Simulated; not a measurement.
## CH4GeNZn+: where a starting geometry ends

The starting geometry of this gas-phase singlet was optimised with GFN2-xTB.

```yaml
atoms:
  - { symbol: C, position_ang: [-1.0122, -0.0150, 0.3806] }
  - { symbol: Ge, position_ang: [-1.7102, -1.5653, -0.7189] }
  - { symbol: N, position_ang: [0.0979, 0.6367, 0.3996] }
  - { symbol: Zn, position_ang: [-0.0243, -1.3844, -2.4904] }
  - { symbol: H, position_ang: [-1.7486, 0.3333, 1.1097] }
  - { symbol: H, position_ang: [-2.4786, -0.3234, -1.3613] }
  - { symbol: H, position_ang: [0.2771, 1.4140, 1.0345] }
  - { symbol: H, position_ang: [0.8668, 0.3843, -0.2185] }
```

Problem. Predict what it relaxes into with PBE0-D3(BJ)/def2-SVP.

Solution. It keeps its bonds.

The energy falls by 0.11 eV over 13 steps:

```tsv
step	E − E(last) (eV)
1	0.108
2	0.043
4	0.018
5	0.011
6	0.002
8	0.000
9	0.000
10	0.000
12	0.000
13	0.000
```

Final geometry (Å):

```xyz
8

C    -0.9842    0.1267    0.2815
Ge   -1.5928   -1.5259   -0.6723
N     0.1807    0.6459    0.5146
Zn   -0.1793   -1.3451   -2.7389
H    -1.7765    0.5532    0.9194
H    -2.7216   -0.6937   -1.3975
H     0.3274    1.3718    1.2172
H     1.0144    0.3473    0.0113
```

The end wasn't checked by frequencies. Run with an electronic-structure code, 21 s on 2 threads of Intel(R) Xeon(R) 6975P-C (Granite Rapids), on a shared host.
